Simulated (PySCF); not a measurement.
**The 34-electron isoelectronic series, non-relativistic**

Calculated with PySCF 2.14 from differences of total energies of unrestricted determinants, without spin-orbit coupling. Each ion has its own even-tempered basis scaled to its charge (17s11p8d4f4g for the first); frozen: [Ne]. Ionisation energies in eV.

```csv
ion,configuration,UHF,LDA,PBE,PBE0,r2SCAN,MP2 (outer shells),"NIST (with spin-orbit, Breit and QED)"
Rn(52+),[Ar] 3d10 4s2 4p4 (3P),3015.8,3020.3,3019.5,3019.0,3018.5,3017.3,3082 ± 4 (t)
Ra(54+),[Ar] 3d10 4s2 4p4 (3P),3224.4,3229.0,3228.2,3227.7,3227.1,3225.8,3298 ± 5 (t)
U(58+),[Ar] 3d10 4s2 4p4 (3P),3662.2,3667.1,3666.3,3665.8,3665.1,3663.8,3753 ± 6 (t)
Pu(60+),[Ar] 3d10 4s2 4p4 (3P),3891.7,3896.7,3895.9,3895.3,3894.6,3893.2,3993 ± 10 (t)
Cm(62+),[Ar] 3d10 4s2 4p4 (3P),4125.9,4131.0,4130.1,4129.5,4128.8,4127.4,4239 ± 15 (t)
Cf(64+),[Ar] 3d10 4s2 4p4 (3P),4368.7,4374.0,4373.1,4372.5,4371.7,4370.3,4494 ± 24 (t)
Fm(66+),[Ar] 3d10 4s2 4p4 (3P),4618.6,4623.9,4623.1,4622.5,4621.6,4620.1,4760 ± 40 (t)
No(68+),[Ar] 3d10 4s2 4p4 (3P),4874.8,4880.2,4879.4,4878.7,4877.9,4876.3,5030 ± 50 (t)
Rf(70+),[Ar] 3d10 4s2 4p4 (3P),5138.1,5143.7,5142.9,5142.2,5141.3,5139.6,5300 ± 60 (t)
```

**Question.** Interpolate the row of Th(56+).

**Answer.** configuration [Ar] 3d10 4s2 4p4 (3P); UHF 3439.6; LDA 3444.4; PBE 3443.5; PBE0 3443.0; r2SCAN 3442.4; MP2 (outer shells) 3441.1; NIST (with spin-orbit, Breit and QED) 3522 ± 5 (t).

Each ion has its own basis, so a series isn't perfectly smooth.

NIST values marked (s) are semi-empirical, (t) theoretical. Open shells are high-spin determinants of the terms that Hund's rules give; for the heavier ions, far from LS coupling, these are not the ground levels.

All relativistic terms are absent from the calculated values; where these lie close to NIST, scalar and spin-orbit shifts of opposite sign can cancel.
